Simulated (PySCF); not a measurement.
Geometry (Å), X unknown:
| atom | x | y | z |
| --- | --- | --- | --- |
| C1 | -1.48 | -0.94 | 0.37 |
| N2 | -0.36 | -0.05 | 0.47 |
| C3 | -0.75 | 1.33 | 0.60 |
| Si4 | 1.17 | -0.58 | -0.07 |
| X5 | 2.67 | 1.04 | 0.54 |
| H6 | -2.14 | -0.82 | 1.23 |
| H7 | -2.07 | -0.75 | -0.54 |
| H8 | -1.13 | -1.97 | 0.34 |
| H9 | -1.32 | 1.67 | -0.27 |
| H10 | -1.37 | 1.45 | 1.49 |
| H11 | 0.13 | 1.96 | 0.71 |
| H12 | 1.34 | -0.76 | -1.52 |
| H13 | 1.50 | -1.81 | 0.64 |
| H14 | 3.82 | 0.24 | 0.27 |

Total charge 0, multiplicity 1, GFN2-xTB geometry.

GIAO shieldings of the other atoms, PBE, x2c-TZVPall-2c with free s on X and pcSseg-1 elsewhere, two-component X2C with screened spin–orbit coupling, gas phase (PySCF).

```json
{"atoms": "N2", "spin-free (ppm)": "245.1", "with spin–orbit (ppm)": "246.9"}
{"atoms": "C1/C3", "spin-free (ppm)": "140.3", "with spin–orbit (ppm)": "140.7"}
{"atoms": "H6/H7/H8/H9/H10/H11", "spin-free (ppm)": "28.91", "with spin–orbit (ppm)": "28.91"}
{"atoms": "H12/H13", "spin-free (ppm)": "25.57", "with spin–orbit (ppm)": "25.62"}
{"atoms": "H14", "spin-free (ppm)": "32.07", "with spin–orbit (ppm)": "34.41"}
```

The difference holds spin–orbit coupling.

Q: What is X, and roughly what is its own shielding with spin–orbit coupling?

A: X is selenium (Se); σ = 2495 ppm at X5. The compound is `CN(C)[SiH2][SeH]`, C$_{2}$H$_{9}$NSeSi.

Of two timed runs behind this (inputs of 14 atoms), the shorter took 20 s of wall time and the longer 45 s, on one thread of Arm Neoverse V1. The hosts were shared with other jobs, which can slow a run.
